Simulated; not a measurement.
All-electron atom: the hassium ion Hs13+ in [Rn] 5f9 (the NIST ground configuration).

All-electron calculation, scalar-relativistic Kohn-Sham, TASK exchange with Perdew-Wang LDA correlation, spin-polarised, spherical densities, finite nucleus; open shells are filled with parallel spins first (spin-orbit coupling, left out, can overturn this in heavy ions); meta-GGA in the generalised Kohn-Sham scheme; Fermi nuclear charge, rms radius 5.97 fm (estimated from 0.836 A^(1/3) + 0.57 fm). Program: a radial shooting solver on a logarithmic mesh with Libxc functionals.

Energy parts (eV):
| part | energy |
|---|---|
| total | -1155839.04 |
| kinetic | 1485227.19 |
| electron-nucleus | -3016778.63 |
| Hartree | 392605.75 |
| exchange-correlation | -16893.35 |

Orbitals (lengths in bohr, moments of r in powers of bohr):
orbital,occ.,eigenvalue (eV),<1/r>
1s down,1,-174585.3,170.6
1s up,1,-174585.3,170.6
2s up,1,-35168.64,40.32
2s down,1,-35168.57,40.32
2p up,3,-27156.66,29.84
2p down,3,-27156.58,29.84
3s up,1,-9536.537,14.51
3s down,1,-9534.636,14.51
3p up,3,-7382.600,11.66
3p down,3,-7380.472,11.66
3d up,5,-5966.326,10.55
3d down,5,-5964.576,10.55
4s up,1,-2855.974,6.363
4s down,1,-2854.788,6.360
4p up,3,-2154.950,5.278
4p down,3,-2154.025,5.277
4d up,5,-1613.458,4.735
4d down,5,-1612.345,4.735
4f up,7,-1095.662,4.383
4f down,7,-1093.741,4.383
5s up,1,-900.1272,3.001
5s down,1,-895.5337,3.011
5p up,3,-666.9442,2.502
5p down,3,-661.0873,2.509
5d up,5,-469.0481,2.154
5d down,5,-462.5000,2.157
6s up,1,-331.7953,1.449
6s down,1,-327.2976,1.435
5f up,7,-281.9187,1.777
5f down,2,-275.1997,1.771
6p up,3,-257.3269,1.212
6p down,3,-254.2307,1.197

The highest occupied level is 6p down at -254.23 eV. Spin moment in Bohr magnetons: 5. Summed over all electrons, <r^2> = 25.65 bohr^2, which gives a Langevin (diamagnetic) susceptibility term of -20.3 x 10^-6 cm^3/mol. The spin density at the nucleus is -61.2 e/bohr^3 (1s 0.5, 2s -15.0, 3s -123.9, 4s 121.8, 5s -288.5, 6s 243.9). The electron density at the nucleus is 2.841e+07 e/bohr^3 (large components only).

Empty levels of this run are not shown, since the potential may be unsettled where no density lies.

Run time: the run behind this took 0.43 s of wall time on one thread of Arm Neoverse N1. The host was shared with other jobs.
